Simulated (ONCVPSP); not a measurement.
# francium (Fr): ONCV pseudisation with revPBE, scalar-relativistic reference atom.

The input file (ONCVPSP 4.0.1):

```
# ATOM AND REFERENCE CONFIGURATION
# atsym  z   nc   nv     iexc    psfile
  Fr 87.00   13    3  -102130      upf
#
#   n    l    f
    1    0    2.00
    2    0    2.00
    2    1    6.00
    3    0    2.00
    3    1    6.00
    3    2   10.00
    4    0    2.00
    4    1    6.00
    4    2   10.00
    4    3   14.00
    5    0    2.00
    5    1    6.00
    5    2   10.00
    6    0    2.00
    6    1    6.00
    7    1    1.00
#
# PSEUDOPOTENTIAL AND OPTIMIZATION
# lmax
    2
#
#   l,   rc,      ep,       ncon, nbas, qcut
    0    2.90    0.00    3    8    4.50
    1    3.95    0.00    4    8    3.60
    2    4.15    0.04    4    7    2.30
#
# LOCAL POTENTIAL
# lloc, lpopt,  rc(5),   dvloc0
    4    4    2.85    3.00
#
# VANDERBILT-KLEINMAN-BYLANDER PROJECTORs
# l, nproj, debl
    0    2    2.50
    1    2    3.30
    2    2    3.70
#
# MODEL CORE CHARGE
# icmod, fcfact, rcfact
    3    2.75    1.70
#
# LOG DERIVATIVE ANALYSIS
# epsh1, epsh2, depsh
   -3.00    5.00    0.02
#
# OUTPUT GRID
# rlmax, drl
    6.00    0.01
#
# TEST CONFIGURATIONS
# ncnf
    4
# nvcnf
#   n    l    f
    4
    6    0    2.00
    6    1    6.00
    7    1    0.00
    7    0    1.00
#
    3
    6    0    2.00
    6    1    6.00
    7    1    0.00
#
    4
    6    0    2.00
    6    1    6.00
    7    1    0.00
    7    0    0.50
#
    4
    6    0    2.00
    6    1    5.00
    7    1    0.00
    7    0    1.00
#
```

Command:

```bash
oncvpsp.x < Fr.dat > Fr.out
```

Resulting log (shortened: citation, most of the input echo, consistency checks and plot data are left out):

```
ONCVPSP  (Optimized Norm-Conservinng Vanderbilt PSeudopotential)
scalar-relativistic version 4.0.1

#   n    l    f        energy (Ha)
    1    0    2.00    -3.7272648E+03
    2    0    2.00    -6.8189700E+02
    2    1    6.00    -5.7610361E+02
    3    0    2.00    -1.6824602E+02
    3    1    6.00    -1.3844498E+02
    3    2   10.00    -1.1043860E+02
    4    0    2.00    -4.0749788E+01
    4    1    6.00    -3.1000827E+01
    4    2   10.00    -2.0464232E+01
    4    3   14.00    -9.0269750E+00
    5    0    2.00    -8.2045704E+00
    5    1    6.00    -5.3296679E+00
    5    2   10.00    -2.1718909E+00
    6    0    2.00    -1.0996271E+00
    6    1    6.00    -5.0120065E-01
    7    1    1.00    -4.6739219E-02

Reference configufation results
  iterations    28
  all-electron total energy (Ha)   -2.42590082D+04

Begin loop to  construct optimized pseudo wave functions
and semi-local pseudopoentials for all angular momenta

   Wellstate for l =  0  n =  9
     eigenvalue =   1.4004
     asymptotic potential =   1.9004
     half-point radius =  5.9359

Calculating optimized projector #   1

 for l=   0

    Fraction of norm inside rc  0.960677
    Optimizing pswf for qcut=   4.50 a_B^-1,  ecut=  10.12 Ha
    Residual kinetic energy error=  1.96D-07 Ha

    Energy error per electron        Cutoff
         Ha          eV             Ha
         0.01000     0.27211        3.85
         0.00100     0.02721        5.96
         0.00010     0.00272        7.33
         0.00001     0.00027        8.48

Calculating optimized projector #   2

 for l=   0

    Fraction of norm inside rc  0.156810
    Optimizing pswf for qcut=   4.50 a_B^-1,  ecut=  10.12 Ha
    Residual kinetic energy error=  6.30D-06 Ha

    Energy error per electron        Cutoff
         Ha          eV             Ha
         0.01000     0.27211        5.17
         0.00100     0.02721        7.16
         0.00010     0.00272        8.65
         0.00001     0.00027        9.86

Calculating optimized projector #   1

 for l=   1

    Fraction of norm inside rc  0.968382
    Optimizing pswf for qcut=   3.60 a_B^-1,  ecut=   6.48 Ha
    Residual kinetic energy error=  8.75D-08 Ha

    Energy error per electron        Cutoff
         Ha          eV             Ha
         0.01000     0.27211        2.38
         0.00100     0.02721        3.28
         0.00010     0.00272        3.95
         0.00001     0.00027        4.66

Calculating optimized projector #   2

 for l=   1

    Fraction of norm inside rc  0.036248
    Optimizing pswf for qcut=   3.60 a_B^-1,  ecut=   6.48 Ha
    Residual kinetic energy error=  3.11D-06 Ha

    Energy error per electron        Cutoff
         Ha          eV             Ha
         0.01000     0.27211        1.23
         0.00100     0.02721        2.28
         0.00010     0.00272        3.35
         0.00001     0.00027        4.88

WARNING wellstate: moderately localized bound state found for n= 6 l=  2
WARNING scattering state with energy  0.05000000
WARNING will be used for the first projector

   Wellstate for l =  2  n =  7
     eigenvalue =   0.0500
     asymptotic potential =   0.5500
     half-point radius = 20.0122

   Wellstate for l =  2  n = 11
     eigenvalue =   3.7500
     asymptotic potential =   4.2500
     half-point radius =  6.6034

Calculating optimized projector #   1

 for l=   2

    Fraction of norm inside rc  0.248331
    Optimizing pswf for qcut=   2.30 a_B^-1,  ecut=   2.64 Ha
    Residual kinetic energy error=  3.95D-04 Ha

    Energy error per electron        Cutoff
         Ha          eV             Ha
         0.01000     0.27211        1.47
         0.00100     0.02721        2.37
         0.00010     0.00272        4.95
         0.00001     0.00027        8.92

Calculating optimized projector #   2

 for l=   2

    Fraction of norm inside rc  0.209763
    Optimizing pswf for qcut=   2.30 a_B^-1,  ecut=   2.64 Ha
    Residual kinetic energy error=  3.85D-01 Ha

    Energy error per electron        Cutoff
         Ha          eV             Ha
         0.01000     0.27211        7.48
         0.00100     0.02721        9.50
         0.00010     0.00272       13.92
         0.00001     0.00027       23.24

Construct Vanderbilt / Kleinmman-Bylander projectors

B matrix Hermiticity error, ll=   0
   1   2    2.0351E-04

  Orthonormal projector coefficients -2.4483E+00 -8.3955E-01

B matrix Hermiticity error, ll=   1
   1   2    1.0990E-05

  Orthonormal projector coefficients -2.7006E+00 -1.4161E+00

B matrix Hermiticity error, ll=   2
   1   2   -8.5794E-05

  Orthonormal projector coefficients  1.7623E+00 -6.4544E-01

Model core correction analysis
  based on d2Exc/dn_idn_j

d2excae - all-electron derivatives

   -2.311574D-02   -1.786371D-02   -5.825131D-04
   -1.786359D-02   -2.036143D-02   -7.453934D-04
   -5.824614D-04   -7.450049D-04   -2.553271D-02

d2excps - pseudofunction derivatives with no core correction

   -3.469757D-02   -2.265350D-02   -7.970560D-04
   -2.265470D-02   -2.170499D-02   -8.350651D-04
   -7.970759D-04   -8.346807D-04   -2.554009D-02

rms 2nd derivative error    4.496283E-03

rmatch, rhocmatch    1.5369    1.6888

Teter function model core charge with specified parameters

d2excps - pseudofunction derivatives with core correction

   -2.049609D-02   -1.519244D-02   -5.153501D-04
   -1.519244D-02   -1.609802D-02   -6.524872D-04
   -5.153039D-04   -6.523594D-04   -2.545357D-02

rms 2nd derivative error    2.090785E-03

Pseudoatom total energy  -19.835590

Diagnostic tests using Vanderbilt-Kleinman-Bylander pseudopotentials
  1 or more projectors used as specified by nproj input data

   l    rcore       rmatch      e in        delta e   norm test  slope test

   0   2.9148514   3.0033526  -1.0996271   0.0000011   1.0001995   1.0001953
   0   2.9148514   3.0033526   1.4003729   0.0000246   1.0000720   1.0000720

   1   3.9546990   4.0747722  -0.5012007  -0.0000001   1.0000622   1.0000606
   1   3.9546990   4.0747722  -0.0467392   0.0000001   1.0000060   1.0000053

   2   4.1734504   4.3001654   0.0500000   0.0000001   0.9999303   0.9999303
   2   4.1734504   4.3001654   3.7500000   0.3018638   1.0636550   1.0636550

 Testing for bound ghosts
   n   l    E NL Schr. Eq   E Basis Diag.   E Cutoff

   1   0       -1.099626       -1.099624     31.17

   2   1       -0.501201       -0.501192     19.51
   3   1       -0.046739       -0.032782     19.51

   3   2       -0.033994       -0.029460     14.91

 Testing for highly-localized positive-energy ghosts
       l    <radius>/rc     E Basis Diag.   E Cutoff

       2        0.514895        3.919188     14.91  WARNING - GHOST(+)

Test configuration 0

   n   l     f        eae           eps        diff
   1   0  2.0000-3727.26479887
   2   0  2.0000 -681.89700215
   2   1  6.0000 -576.10361352
   3   0  2.0000 -168.24601826
   3   1  6.0000 -138.44497703
   3   2 10.0000 -110.43859802
   4   0  2.0000  -40.74978787
   4   1  6.0000  -31.00082714
   4   2 10.0000  -20.46423228
   4   3 14.0000   -9.02697503
   5   0  2.0000   -8.20457042
   5   1  6.0000   -5.32966792
   5   2 10.0000   -2.17189093
   6   0  2.0000   -1.09962709   -1.09962599    1.10D-06
   6   1  6.0000   -0.50120065   -0.50120075   -9.99D-08
   7   1  1.0000   -0.04673922   -0.04673912    1.02D-07

    Total energies and differences
      AE_ref= -2.42590082D+04  AE_tst= -2.42590082D+04  dif=  0.00D+00
      PS_ref= -1.98355903D+01  PS_tst= -1.98355903D+01  dif= -9.91D-13
      PSP excitation error=  9.91D-13

Test configuration 1

   n   l     f        eae           eps        diff
   1   0  2.0000-3727.21005532
   2   0  2.0000 -681.84224298
   2   1  6.0000 -576.04887541
   3   0  2.0000 -168.19119453
   3   1  6.0000 -138.39015635
   3   2 10.0000 -110.38377671
   4   0  2.0000  -40.69495541
   4   1  6.0000  -30.94600176
   4   2 10.0000  -20.40941195
   4   3 14.0000   -8.97215320
   5   0  2.0000   -8.14980520
   5   1  6.0000   -5.27497385
   5   2 10.0000   -2.11733008
   6   0  2.0000   -1.04500666   -1.04490530    1.01D-04
   6   1  6.0000   -0.44845871   -0.44846565   -6.94D-06
   7   0  1.0000   -0.07705324   -0.07681386    2.39D-04

    Total energies and differences
      AE_ref= -2.42590082D+04  AE_tst= -2.42590645D+04  dif= -5.63D-02
      PS_ref= -1.98355903D+01  PS_tst= -1.98917765D+01  dif= -5.62D-02
      PSP excitation error= -1.48D-04

Test configuration 2

   n   l     f        eae           eps        diff
   1   0  2.0000-3727.40394167
   2   0  2.0000 -682.03606823
   2   1  6.0000 -576.24268507
   3   0  2.0000 -168.38504026
   3   1  6.0000 -138.58399888
   3   2 10.0000 -110.57762079
   4   0  2.0000  -40.88877061
   4   1  6.0000  -31.13980461
   4   2 10.0000  -20.60320449
   4   3 14.0000   -9.16594274
   5   0  2.0000   -8.34343342
   5   1  6.0000   -5.46849655
   5   2 10.0000   -2.31062305
   6   0  2.0000   -1.23770011   -1.23790219   -2.02D-04
   6   1  6.0000   -0.63836759   -0.63852515   -1.58D-04

    Total energies and differences
      AE_ref= -2.42590082D+04  AE_tst= -2.42589190D+04  dif=  8.92D-02
      PS_ref= -1.98355903D+01  PS_tst= -1.97463626D+01  dif=  8.92D-02
      PSP excitation error= -4.31D-05

Test configuration 3

   n   l     f        eae           eps        diff
   1   0  2.0000-3727.30065126
   2   0  2.0000 -681.93281839
   2   1  6.0000 -576.13944494
   3   0  2.0000 -168.28177888
   3   1  6.0000 -138.48073952
   3   2 10.0000 -110.47436043
   4   0  2.0000  -40.78552948
   4   1  6.0000  -31.03657137
   4   2 10.0000  -20.49997784
   4   3 14.0000   -9.06271808
   5   0  2.0000   -8.24031267
   5   1  6.0000   -5.36544255
   5   2 10.0000   -2.20771440
   6   0  2.0000   -1.13523306   -1.13503605    1.97D-04
   6   1  6.0000   -0.53771967   -0.53757300    1.47D-04
   7   0  0.5000   -0.14354498   -0.14333478    2.10D-04

    Total energies and differences
      AE_ref= -2.42590082D+04  AE_tst= -2.42590098D+04  dif= -1.63D-03
      PS_ref= -1.98355903D+01  PS_tst= -1.98371998D+01  dif= -1.61D-03
      PSP excitation error= -2.12D-05

Test configuration 4

   n   l     f        eae           eps        diff
   1   0  2.0000-3727.57114027
   2   0  2.0000 -682.20164044
   2   1  6.0000 -576.40841334
   3   0  2.0000 -168.54966369
   3   1  6.0000 -138.74862866
   3   2 10.0000 -110.74225190
   4   0  2.0000  -41.05267924
   4   1  6.0000  -31.30363361
   4   2 10.0000  -20.76694293
   4   3 14.0000   -9.32958816
   5   0  2.0000   -8.50517773
   5   1  6.0000   -5.62979262
   5   2 10.0000   -2.47012525
   6   0  2.0000   -1.37553758   -1.38060563   -5.07D-03
   6   1  5.0000   -0.75465087   -0.76020567   -5.55D-03
   7   0  1.0000   -0.27047270   -0.26985805    6.15D-04

    Total energies and differences
      AE_ref= -2.42590082D+04  AE_tst= -2.42584671D+04  dif=  5.41D-01
      PS_ref= -1.98355903D+01  PS_tst= -1.92914966D+01  dif=  5.44D-01
      PSP excitation error= -3.04D-03
```

The run took about 7.1 s on one core of a shared server CPU.
